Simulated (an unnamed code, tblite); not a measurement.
Spin states of trans-Ni(CN)2(CNMe)2 (C₆H₆N₄Ni), formally d⁸, each relaxed with PBE-D4/def2-SVP in the unnamed code. Electronic energies in the gas phase.

The xTB rows come from tblite. Correlated methods freeze 15 core orbitals; core or outer-core shells of Ni are correlated, in sets that lack core-valence functions. The name describes the singlet; other states may take another shape.

Singlet geometry:

Cartesian coordinates in Å:
```
Ni 0.0014 -0.0018 -0.0048
C -0.1393 1.6564 0.8378
N -0.2253 2.7052 1.3685
C -1.7025 0.1498 -0.5869
N -2.8112 0.2480 -0.9648
C -4.1386 0.3709 -1.4190
H -4.8248 -0.1553 -0.7246
H -4.2397 -0.0795 -2.4270
H -4.4289 1.4398 -1.4660
C 0.1434 -1.6587 -0.8496
N 0.2346 -2.7026 -1.3890
C 1.7034 -0.1538 0.5822
N 2.8104 -0.2526 0.9650
C 4.1352 -0.3688 1.4281
H 4.8371 0.0255 0.6654
H 4.3803 -1.4329 1.6202
H 4.2645 0.2104 2.3646
```

Triplet geometry:

```xyz
17

Ni   -0.201   -0.035    0.038
C     1.013    0.878    1.190
N     1.704    1.455    1.954
C    -0.950    1.521   -0.724
N    -1.174    2.549   -1.254
C    -1.362    3.788   -1.901
H    -2.444    4.014   -1.992
H    -0.915    3.755   -2.915
H    -0.873    4.595   -1.318
C     0.763   -0.569   -1.517
N     1.292   -0.932   -2.509
C    -0.097   -1.700    0.919
N     0.216   -2.714    1.432
C     0.665   -3.910    2.029
H     1.761   -4.012    1.891
H     0.163   -4.781    1.562
H     0.439   -3.902    3.114
```

Run but left out: HF/STO-3G, PBE-QIDH/def2-TZVP (singlet: restricted singlet, unstable in another Hartree–Fock run and untested here); HF/def2-TZVP (singlet: restricted singlet, unstable towards broken spin symmetry).

Only these spin states were relaxed.

(1) Estimate which spin state lies lowest at each of these levels, and by how much: GFN1-xTB; GFN2-xTB; PBE-D4/def2-TZVP; r2SCAN-D4/def2-TZVP; PBE0-D4/def2-TZVP; r2SCAN0-D4/def2-TZVP; RPA@PBE/def2-TZVP.

Results:

(1) 
```tsv
level	triplet − singlet (kJ/mol)	lowest of these	remarks
GFN1-xTB	164.2	singlet	–
GFN2-xTB	157.2	singlet	–
PBE-D4/def2-TZVP	152.0	singlet	restricted SCF unstable in HF (singlet)
r2SCAN-D4/def2-TZVP	127.0	singlet	restricted SCF unstable in HF (singlet)
PBE0-D4/def2-TZVP	121.5	singlet	restricted SCF unstable in HF (singlet)
r2SCAN0-D4/def2-TZVP	87.8	singlet	restricted SCF unstable in HF (singlet)
RPA@PBE/def2-TZVP	131.7	singlet	restricted SCF unstable in HF (singlet)
```

Change of the triplet − singlet gap on mixing in exact exchange, in kJ/mol: PBE to PBE0 (25 % exact exchange) -30.5; r2SCAN to r2SCAN0 (25 % exact exchange) -39.1. The xTB methods have no spin-polarisation term.

Time and hardware: 16 timed runs behind this (inputs of 17 atoms), on 1 to 2 threads of AMD EPYC 7R13, plus one NVIDIA H100 GPU for 12 of the runs. Of these: r2SCAN-D4/def2-TZVP single point in the unnamed code (2 runs), 5.5 to 12 s each on one NVIDIA H100 GPU, with 2 threads; PBE0-D4/def2-TZVP single point in the unnamed code (2 runs), 26 to 30 s each on one NVIDIA H100 GPU, with 2 threads; PBE-D4/def2-SVP relaxation in the unnamed code (2 runs), 20 to 76 s each on one NVIDIA H100 GPU, with 2 threads. The hosts and some GPUs were shared with other jobs. The unnamed code was a development build.
